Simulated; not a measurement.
Values are calculated unless marked as measured or tabulated.
Species: Db4+. Configuration: [Rn] 5f14 6d1. Code: a radial shooting solver on a logarithmic mesh with Libxc functionals. Model: Dirac Kohn-Sham, LDA (Slater exchange, VWN5 correlation), spin-unpolarised, spherical densities, finite nucleus; open shells fill j = l - 1/2 first; Fermi nuclear charge, rms radius 5.96 fm (estimated from 0.836 A^(1/3) + 0.57 fm).

Normalised radial functions P(r) = r R(r) (large component), r in bohr:

r,5d5/2,5f5/2
0.002171,0.0003,0.0000
0.003398,0.0010,0.0000
0.005361,0.0034,0.0001
0.008391,0.0112,0.0002
0.01324,0.0355,0.0011
0.02072,0.1009,0.0049
0.03269,0.2511,0.0210
0.05158,0.4848,0.0779
0.08073,0.5806,0.2303
0.1274,0.0867,0.5010
0.1994,-0.7407,0.6314
0.3145,-0.3596,0.1267
0.4923,1.1070,-0.8163
0.7768,1.2426,-1.1520
1.226,0.3946,-0.7044
1.918,0.0395,-0.2344
3.026,0.0007,-0.0345
4.737,0.0000,-0.0015

5d5/2: eigenvalue -211.74 eV, 2 radial nodes at r = 0.133, 0.352 bohr, <r> = 0.687 bohr, 90 % of the charge inside 0.996 bohr. 5f5/2: eigenvalue -64.556 eV, 1 radial node at r = 0.335 bohr, <r> = 0.882 bohr, 90 % of the charge inside 1.37 bohr.

The run behind this needed 0.23 s of wall time on one thread (processor not recorded).
